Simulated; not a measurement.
Reactions of `BOCCS`.

Calculated with an electronic-structure code (gas phase, PBE0-D4/def2-TZVP geometries, no zero-point term in ΔE). CCSD(T)/CBS is the MP2 limit (def2-TZVPP, def2-QZVPP) plus CCSD(T) − MP2 in def2-TZVPP, frozen cores. This one scheme is used for every species. Each species was taken in one conformer, which may not be the lowest.

(1) Order these by ΔE at CCSD(T)/CBS, lowest first. (Best estimate.)
A. `BOCCS` + H₂ → `BOC` + CH₃SH
B. `BOCCS` + H–F → `BOCF` + CH₃SH
C. `BOCCS` + `O[SiH](F)C[SiH3]` → `BC[SiH](O)F` + `[SiH3]OCCS`
D. `BOCCS` + `O[SiH2]S` → `SCO[SiH2]S` + `BOC`
E. `BOCCS` + `[SiH3][SiH2]S` → `[SiH3][SiH2]SCS` + `BOC`
F. `BOCCS` + `C#CO` → `C#COCCS` + `BO`

Largest T1 diagnostic: 0.014, for `BO`.

Answers

(1) A (-10.3 kcal/mol), F (-2.2 kcal/mol), E (+5.2 kcal/mol), B (+9.0 kcal/mol), C (+11.2 kcal/mol), D (+14.1 kcal/mol).

Wall-clock times of runs on species here: PBE0-D4/def2-TZVP vibrational analysis (13 runs), 0.15 s to 4.7 min each. They ran on 2 to 4 threads of various AMD EPYC, Arm Neoverse and Intel Xeon processors (where recorded). Some shared hosts; development build.
